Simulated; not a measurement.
Reactions of F2GaI (`[F][Ga]([F])[I]`).

Isolated molecules relaxed with PBE0-D4/def2-TZVP; ΔE leaves out vibrations. CCSD(T)/CBS adds triple-zeta CCSD(T) − MP2 to the extrapolated MP2 energy (def2 sets, frozen cores). This one scheme is used for every species. DFT in def2-TZVPP. def2 core potentials past Kr. For Ga, I, Se, Sn, Zr outer-core shells are correlated without core-valence functions, which leaves a few kJ/mol of doubt a bond. Scalar relativity is left out up to krypton. One conformer a species, not always the lowest.

```csv
reaction,CCSD(T)/CBS(def2) (eV)
`[F][Ga]([F])[I]` + `C[S][AlH][Cl]` → `[F][GaH][I]` + `C[S][Al]([F])[Cl]`,-1.16
`[F][Ga]([F])[I]` + H₂Se → `[F][Ga]([F])[SeH]` + HI,?
`[F][Ga]([F])[I]` + `C[N](C)[Zr]([F])([N](C)C)[N](C)C` → `[F][Ga]([F])[F]` + `C[N](C)[Zr]([I])([N](C)C)[N](C)C`,0.45
`[F][Ga]([F])[I]` + `C[SiH](F)S` → `[F][GaH][I]` + `FC[SiH](F)S`,1.99
`[F][Ga]([F])[I]` + `C=C(N)O` → `[OH][Ga]([F])[F]` + `C=C(N)I`,0.71
`[F][Ga]([F])[I]` + `C[SeH]` → `C[Se][Ga]([F])[F]` + HI,0.17
`[F][Ga]([F])[I]` + `CC(N)=C=O` → `[CH3][Ga]([F])[I]` + `NC(F)=C=O`,?
`[F][Ga]([F])[I]` + `O=C=[N][SnH3]` → `O=C=[N][Ga]([F])[F]` + `[SnH3][I]`,-0.12
`[F][Ga]([F])[I]` + CH₃OH → `C[O][Ga]([F])[F]` + HI,?
`[F][Ga]([F])[I]` + `C[SiH2][SiH2]O` → `[CH3][Ga]([F])[I]` + `O[SiH2][SiH2]F`,-0.65
```

(1) Fill in the missing values. (Best estimate.)

Largest T1 diagnostic: 0.016, for `O=C=[N][Ga]([F])[F]`.

## Answers

(1) The program gave: `[F][Ga]([F])[I]` + H₂Se → `[F][Ga]([F])[SeH]` + HI: +0.19 eV; `[F][Ga]([F])[I]` + `CC(N)=C=O` → `[CH3][Ga]([F])[I]` + `NC(F)=C=O`: +1.33 eV; `[F][Ga]([F])[I]` + CH₃OH → `C[O][Ga]([F])[F]` + HI: +0.81 eV.

Wall-clock times of runs on species here (2 to 29 atoms): PBE0-D4/def2-TZVPP single point (27 runs), 0.35 to 15 s each on 2 to 11 threads, plus one NVIDIA H100 GPU for 2 of the runs; PBE0-D4/def2-TZVP vibrational analysis (24 runs), 3.6 s to 5.2 min each on 2 to 4 threads. They ran on various AMD EPYC and Arm Neoverse processors (where recorded). Some hosts were shared with other jobs. The program was a development build.
